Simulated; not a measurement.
Species: Am39+. Configuration: [Kr] 4d10 4f10.

All-electron calculation, scalar-relativistic Kohn-Sham, SCAN, spin-polarised, spherical densities, finite nucleus; open shells are filled with parallel spins first (spin-orbit coupling, left out, can overturn this in heavy ions); meta-GGA in the generalised Kohn-Sham scheme; Fermi nuclear charge, rms radius 5.9048 fm. Program: a radial shooting solver on a logarithmic mesh with Libxc functionals.

Energy parts (eV):
part                       energy
total                  -803730.19
kinetic                 960879.25
electron-nucleus      -1964121.33
Hartree                 211592.10
exchange-correlation    -12080.21

Orbitals (lengths in bohr, moments of r in powers of bohr; r(90%) holds 90 % of the orbital's charge):
| orbital | occ. | eigenvalue (eV) | <r^2> | <r> | r(90%) |
|---|---|---|---|---|---|
| 1s up | 1 | -126989.6 | 0.0002389 | 0.01301 | 0.0242 |
| 1s down | 1 | -126989.6 | 0.0002389 | 0.01301 | 0.0242 |
| 2s up | 1 | -25244.10 | 0.003549 | 0.05455 | 0.0854 |
| 2s down | 1 | -25243.66 | 0.003548 | 0.05455 | 0.0854 |
| 2p up | 3 | -20996.33 | 0.003228 | 0.05129 | 0.0840 |
| 2p down | 3 | -20995.93 | 0.003227 | 0.05128 | 0.0840 |
| 3s up | 1 | -7503.791 | 0.02261 | 0.1405 | 0.206 |
| 3s down | 1 | -7498.165 | 0.02258 | 0.1404 | 0.206 |
| 3p up | 3 | -6326.850 | 0.02451 | 0.1453 | 0.217 |
| 3p down | 3 | -6320.306 | 0.02447 | 0.1452 | 0.217 |
| 3d up | 5 | -5355.920 | 0.02045 | 0.1324 | 0.205 |
| 3d down | 5 | -5350.259 | 0.02041 | 0.1322 | 0.204 |
| 4s up | 1 | -2922.995 | 0.09931 | 0.2970 | 0.423 |
| 4s down | 1 | -2912.272 | 0.09953 | 0.2973 | 0.423 |
| 4p up | 3 | -2524.100 | 0.1141 | 0.3175 | 0.455 |
| 4p down | 3 | -2514.121 | 0.1144 | 0.3179 | 0.456 |
| 4d up | 5 | -2145.259 | 0.1195 | 0.3231 | 0.473 |
| 4d down | 5 | -2135.156 | 0.1200 | 0.3237 | 0.474 |
| 4f up | 7 | -1767.220 | 0.1070 | 0.3057 | 0.461 |
| 4f down | 3 | -1755.432 | 0.1076 | 0.3065 | 0.463 |

The highest occupied level is 4f down at -1755.4 eV. Summed over all electrons, <r^2> = 3.577 bohr^2, which gives a Langevin (diamagnetic) susceptibility term of -2.83 x 10^-6 cm^3/mol. Spin moment in Bohr magnetons: 4. For comparison, the ionisation energy in NIST's Atomic Spectra Database is 1730 eV (theoretical). In exact Kohn-Sham theory the highest level is minus the ionisation energy; the functional's error, spin-orbit coupling or QED terms that a run lacks, the filling of open shells and the uncertainty of a tabulated value can all part the two. The spin density at the nucleus is -110.9 e/bohr^3 (1s -0.1, 2s -31.1, 3s -221.2, 4s 141.5). The density falls to 0.001 e/bohr^3 at r = 0.99 bohr.

The run behind this needed 0.18 s of wall time on one thread (processor not recorded).
